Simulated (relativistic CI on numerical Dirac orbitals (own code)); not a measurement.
## What each ingredient does to the levels of Cf XCII

Base calculation: Dirac-Coulomb-Breit CI, KLI orbitals optimised for each configuration, a model potential for QED, unscaled Slater integrals.

Configuration list (outside the closed core 1s2): 2s²2p³, 2s2p⁴, 2p⁵, 2s²2p²3s, 2s²2p²3p, 2p⁴3s, 2s²2p²3d, 2p⁴3p, 2p⁴3d, 2s2p³3s, 2s2p³3p, 2s2p³3d, 2s²2p²4s, 2s²2p²4p, 2s²2p²4d, 2s²2p²4f, 2s²2p3s², 2s²2p3s3p, 2s²2p3s3d, 2s²2p²5s, 2s²2p3p², 2s²2p²5p, 2s²2p²5d, 2s²2p²5f, 2s²2p²5g, 2s²2p3p3d, 2s2p³4s, 2s2p²3s², 2s²2p3d², 2s2p³4p, 2s2p³4d, 2s2p³4f, 2s2p²3s3p, 2s2p²3s3d, 2s2p²3p², 2s2p²3p3d. Levels of other configurations are missing.

The lowest level and the first level of each name with at least 55 % of one term (blank where a level has no safe partner in the second run):

| Level | Base (eV) | Shift (eV) |
| --- | --- | --- |
| 2s²2p³ ²P°3/2 | 0.0 | 0.0 |
| 2s²2p³ ⁴S°3/2 | 5427.4 | +5.3 |
| 2s²2p³ ²D°5/2 | 5446.4 | +0.9 |
| 2s²2p³ ²P°1/2 | 5534.8 | -4.6 |
| 2s2p⁴ ⁴P5/2 | 5987.3 | +7.7 |
| 2s2p⁴ ²S1/2 | 6150.2 | -5.8 |
| 2s2p⁴ ⁴P3/2 | 11466.8 | +10.2 |
| 2s2p⁴ ²D5/2 | 11509.6 | +3.1 |
| 2s2p⁴ ²P1/2 | 11624.9 | -5.3 |
| 2s2p⁴ ²D3/2 | 11626.6 | -7.0 |
| 2p⁵ ²P°3/2 | 12245.0 | -0.5 |
| 2p⁵ ²P°1/2 | 17727.6 | +0.9 |
| 2s²2p²3s ⁴P3/2 | 20616.9 | +4.3 |
| 2s²2p²3s ²P1/2 | 20632.0 | +2.7 |
| 2s²2p²3s ²D5/2 | 20633.2 | +0.5 |
| 2s²2p²3s ²D3/2 | 20645.1 | -0.3 |
| 2s²2p²3p ²F°7/2 | 22400.5 | +1.4 |
| 2s²2p²3p ²D°5/2 | 22445.3 | -2.5 |
| 2s²2p²3d ⁴D1/2 | 22545.7 | +4.1 |
| 2s²2p²3d ²G7/2 | 22547.3 | +0.9 |
| 2s²2p²3d ²G9/2 | 22900.6 | +1.6 |

At this charge energies of transitions that change n are usually good to better than 1 %, and those within a shell (Δn = 0) to a few per cent.

Problem. One thing was changed in a second run, which moved the levels as shown. Which?
A. Breit term removed
B. QED terms removed
C. valence Slater integrals scaled by 0.9
D. configuration mixing switched off
E. only the first 3 configurations

Solution. C. Valence Slater integrals scaled by 0.9. Scaling acts on the splittings between terms and on the mixing, and leaves the fine structure of pure LS terms nearly alone; in jj coupling it moves the levels of one term differently.

LS names give the leading component of a level, which can be under half, so a name can repeat, a term be missing and a line seem to break the LS rules.

Run times: of two timed runs behind this, the shorter took 4.4 s of wall time and the longer 4.5 s, on one thread (processor not recorded).
